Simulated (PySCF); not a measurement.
# EPR parameters of C3H6FOSi

Compound: C3H6FOSi (doublet state).
Cartesian coordinates in Å at the GFN2-xTB level; atoms count from 1:
```
atom  x, y, z in Å
C1    -1.6600   -0.1795   -0.6018
C2    -0.9946   -0.3571    0.5255
C3     0.0137    0.6056    1.0554
O4     1.3109    0.0129    1.0883
Si5    2.2814   -0.3843   -0.1243
F6     2.3310    0.8584   -1.1731
H7    -1.5361    0.7109   -1.1963
H8    -2.3643   -0.9062   -0.9690
H9    -1.1131   -1.2599    1.1093
H10   -0.2112    0.8754    2.0923
H11    0.0457    1.5106    0.4415
H12    1.8978   -1.4874   -0.9797
```

The hyperfine couplings belong to this conformer and change with its torsions.

As a line formula: `C=CCO[SiH]F` [radical].

The calculation used UKS B3LYP, pcH-1 on C F H O Si, non-relativistic, mean-field spin-orbit, GIAO in PySCF 2.14.0. Geometry: GFN2-xTB, one conformer, isolated molecule. Couplings are sensitive to structure, and on GFN2-xTB geometries they can be far from those on DFT ones, by a factor of two or more for some ions and for spin on atoms past the first row. No stability test was run, so a lower SCF solution isn't excluded.

```json
{
  "g1, g2, g3": "2.00082, 2.00217, 2.00267",
  "g_iso": "2.00189",
  "Form of g": "rhombic: the two nearest values differ by 27 % of g3 − g1",
  "⟨S²⟩": "0.7513 (exact 0.7500)"
}
```

Hyperfine couplings atom by atom, in G; T1 to T3 are the principal values of the dipolar part (MHz turned into gauss with g_iso; 10 G = 1 mT):

| atom | isotope | a_iso | of which spin–orbit | T1 | T2 | T3 | Mulliken spin population |
| --- | --- | --- | --- | --- | --- | --- | --- |
| C1 | 13C | 0.6 | 0.0 | -0.1 | 0.0 | 0.1 | 0.00 |
| C2 | 13C | -0.3 | 0.0 | -0.2 | 0.0 | 0.2 | 0.00 |
| C3 | 13C | 7.8 | 0.0 | -1.2 | -1.1 | 2.3 | 0.03 |
| O4 | 17O | -39.2 | 0.0 | -3.5 | 1.4 | 2.1 | 0.01 |
| Si5 | 29Si | -301.9 | 0.3 | -51.5 | 25.1 | 26.5 | 0.82 |
| F6 | 19F | 55.4 | 0.5 | -46.9 | -44.5 | 91.4 | 0.04 |
| H7 | 1H | 0.0 | 0.0 | -0.3 | -0.2 | 0.5 | 0.00 |
| H8 | 1H | 0.1 | 0.0 | -0.2 | -0.2 | 0.4 | 0.00 |
| H9 | 1H | 0.0 | 0.0 | -0.4 | -0.3 | 0.7 | 0.00 |
| H10 | 1H | -0.7 | 0.0 | -0.8 | -0.4 | 1.2 | 0.00 |
| H11 | 1H | -0.9 | 0.0 | -0.9 | -0.3 | 1.2 | 0.00 |
| H12 | 1H | 83.6 | 0.0 | -2.5 | -0.2 | 2.7 | 0.11 |

Largest spin populations (Mulliken): Si5 (+0.82) and H12 (+0.11). No atom but Si5 exceeds +0.15. The angles at Si5 add up to 328.9°, so it is pyramidal.

Under fast tumbling the dipolar parts average out, and these isotropic splittings remain: 1 × 1H (H12, I = 1/2, 2 lines) with 8.36 mT, 1 × 19F (F6, I = 1/2, 2 lines) with 5.54 mT and 2 × 1H (H10/H11, I = 1/2, 3 lines) with 0.08 mT.

Means are taken over nuclei equivalent by connectivity, which assumes that they swap fast.

The 17O coupling of O4 (-109.7 MHz) shows only in satellite lines or after enrichment, since that isotope makes up about 0.038 % of natural oxygen.

The 29Si coupling of Si5 (-845.8 MHz) shows only in satellite lines or after enrichment, since that isotope makes up about 4.7 % of natural silicon.

On one thread of an Arm Neoverse V1, shared host with 32 logical CPUs at a one-minute load of 21, this took 45 s of wall time (with the writing of density and orbital grids) and 0.84 GiB of memory at its peak.
